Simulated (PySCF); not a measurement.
Species: Hf(boratabenzene)Cl3, C5H6BCl3Hf (singlet state).
SMILES: `[Cl][Hf+]12345([Cl])([Cl])<-[bH-]6[cH]->1[cH]->2[cH]->3[cH]->4[cH]->56`

The closed-shell ground state was solved at several levels (PySCF, density fitting, gas phase). Geometry: PBE0-D3(BJ)/def2-SVP; no solvent, vibrations or thermal averaging. Atoms past krypton carry effective core potentials; spin–orbit coupling is left out.

| level | basis functions | HOMO (eV) | LUMO (eV) | gap (eV) | dipole (D) |
| --- | --- | --- | --- | --- | --- |
| PBE0/pcSseg-1 (def2-TZVP on Hf) | 244 | -7.85 | -2.61 | 5.24 | 4.01 |
| B3LYP/def2-SVPD | 284 | -7.57 | -2.79 | 4.78 | 3.89 |

(1) What might B3LYP/pcSseg-1 (def2-TZVP on Hf) (244 basis functions) give for the same quantities?

(2) Over all these levels, which gives the widest orbital gap and which the narrowest?

(3) How far do the dipole and the HOMO energy spread over the levels?

Answers

(1) HOMO -7.58 eV, LUMO -2.74 eV, gap 4.84 eV, dipole 3.90 D.

(2) PBE0/pcSseg-1 (def2-TZVP on Hf) (global hybrid, 25 % exact exchange) has the widest, 5.24 eV, and B3LYP/def2-SVPD (global hybrid, 20 % exact exchange) the narrowest, 4.78 eV. Functional and basis both differ between the two, so the spread mixes both effects.

(3) The dipole runs from 3.89 to 4.01 D (mean 3.93 D) and the HOMO from -7.85 to -7.57 eV.

Wall time of the runs with 16 atoms in the input: B3LYP/pcSseg-1 Hf:def2-TZVP NMR shielding, 55 s; PBE0/pcSseg-1 Hf:def2-TZVP NMR shielding, 76 s; TDDFT B3LYP/def2-SVPD, 7.1 min. They ran on one thread of Arm Neoverse V1. The times give a sense of scale, and aren't a controlled comparison. The hosts were shared with other jobs.
